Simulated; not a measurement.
PBE against B3LYP (VWN5) for Al(Me)2 (SMILES [CH3][Al][CH3]), multiplicity 2. Each level is taken at its own relaxed geometries (where no basis is named, def2-TZVP; DFT functionals carry a dispersion term only where D3 is named).

The structure compared is the lowest at B3LYP (VWN5) among those that both levels reach and that pass the checks made (modes over 15 cm⁻¹, clear bonding, no singlet with degenerate open orbitals and, where defined, T1 under 0.022 for singlets or 0.03 for open shells and <S²> within 0.1 of the pure value). Its geometry at B3LYP (VWN5):

```xyz
9

Al     0.6413    -0.4510     0.7132
C      1.3128     0.0853    -1.0720
H      2.3702    -0.1291    -1.2316
H      1.1582     1.1611    -1.2158
H      0.7395    -0.4297    -1.8516
C     -1.2684    -0.1165     1.1214
H     -1.8980    -0.6421     0.3940
H     -1.4849     0.9534     1.0214
H     -1.5707    -0.4315     2.1209
```
Charge 0, spin multiplicity 2.

```tsv
quantity	PBE	B3LYP (VWN5)	PBE − B3LYP (VWN5)
C[CH][AlH2] (Cs) above [CH3][Al][CH3] (C2v) (kcal/mol)	26.5	22.6	+4.0
mean C–Al bond (Å)	1.985	1.981	+0.004
mean C–H bond (Å)	1.102	1.094	+0.007
highest mode (cm⁻¹)	3060	3103	-43
harmonic zero-point energy (kcal/mol)	42.39	43.41	-1.02
```

Energy differences are electronic, without zero-point terms. The ab initio and DFT runs are unrestricted. Only some starts were tried; other isomers or loose complexes may lie lower. Modes are matched by rank, not by symmetry. 

B3LYP (VWN5) is itself an approximate functional, so these are differences between two approximations. Differences are taken before rounding.
Like structures have the same bonds, angles within 12° and torsions within 30°; open shells and d-metal species must also agree within 0.045 Å and 12 % in the top mode, and such a diatomic may not be both longer by over 0.015 Å and stiffer by over 3 % at one level, to screen out the grossest mismatches of electronic state.
Bonds are judged by distance (1.2 times the sum of covalent radii, 1.32 for bridging hydrogen, 1.5 where pieces are held stiffly; atoms across a flat four-ring of two O, N, S or halogen bridges, and doubly bridged s-block atoms, are not joined).
